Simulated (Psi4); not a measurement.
Br₂Ge, charge -1, doublet, geometry from GFN2-xTB (a state made from the parent by changing its charge; the spin is typed, not shown lowest) (a gas-phase anion, which may not be bound at this level).

Input for Psi4:
```
memory 2 GB

molecule mol {
-1 2
  Ge    0.017720    0.006593    1.067023
  Br    1.108329   -1.683001   -0.495942
  Br   -1.124530    1.676973   -0.479622
}

set basis def2-svp
set reference uks

energy('b3lyp')
print_variables()
```

### Question
Predict the total energy from B3LYP/def2-SVP (Psi4 1.11).

### Answer
-7224.6707 Eh

### Question
Predict the number of basis functions from B3LYP/def2-SVP.

### Answer
96

### Question
Estimate the nuclear repulsion energy that B3LYP/def2-SVP returns for this input.

### Answer
626.0841 Eh

A gas-phase anion may not be bound at this level; its values then depend on the basis.

These values belong to the state on which the SCF converged, which isn't shown to be the lowest.

### Question
Roughly what does it cost on one core?

### Answer
around 14 core-seconds (rough).
